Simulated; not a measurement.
The same path of Cl₂H₂OSi (6 atoms, charge 0, multiplicity 1) was run twice with different band settings. Lost on the way: Si1–H2, Si1–Cl3. Made: H2–Cl3.

Method: RKS PBE0-D4/def2-SVP.

Relaxed end points:

```xyz
6
Properties=species:S:1:pos:R:3
Si 0.028 -0.054 0.313
H 0.000 -0.090 1.785
Cl 1.962 0.152 -0.351
O -0.898 1.213 -0.165
H -1.014 1.371 -1.107
Cl -0.694 -1.819 -0.456
```

```xyz
6
Properties=species:S:1:pos:R:3
Si -1.149 -0.315 0.390
H 1.816 0.452 1.889
Cl 1.970 -0.111 0.741
O -1.264 1.152 -0.378
H -1.142 1.188 -1.336
Cl -0.848 -1.594 -1.286
```

Common settings: movable images 5; climbing image yes; spring 5.0 eV/Å²; optimiser quadratic models (default); force threshold 0.03 eV/Å; iteration limit 60; end points relaxed.

| run | start path |
| --- | --- |
| 1 | through a guess of the saddle point |
| 2 | straight line |

Q: What does each run give, and how far can it be trusted?

A: Run 1: converged after 18 iterations, highest image 2.926 eV above the first end. Neighbouring images differ by up to 1.5 eV, so the band resolves the path poorly. A vibrational analysis at the climbing image gives one clearly imaginary mode, 915i cm⁻¹: a first-order saddle point.
Run 2: converged after 18 iterations, highest image 2.926 eV above the first end. Neighbouring images differ by up to 1.5 eV, so the band resolves the path poorly. Another band between the same ends (5 images) ends at a top of the same energy, where a vibrational analysis finds 1 clearly imaginary mode.
The orbitals stay closed-shell, which can raise the energy where a bond breaks towards radicals; this wasn't checked here.

Wall times: PBE0-D4/def2-SVP relaxation (2 runs, 6 atoms), 34 to 61 s each; PBE0-D4/def2-SVP vibrational analysis, 61 s; PBE0-D4/def2-SVP path search (2 runs, 6 atoms), 3.6 to 3.7 min each. They ran on one thread of Arm Neoverse V1. Launch command: `dft run input.yaml --threads 1 --pin off --max-ram 2048MiB --backend cpu --events-out ev --progress --plain --runs-dir out`. Each time covers all that its run computed. The hosts were shared with other jobs. The program was a development build.
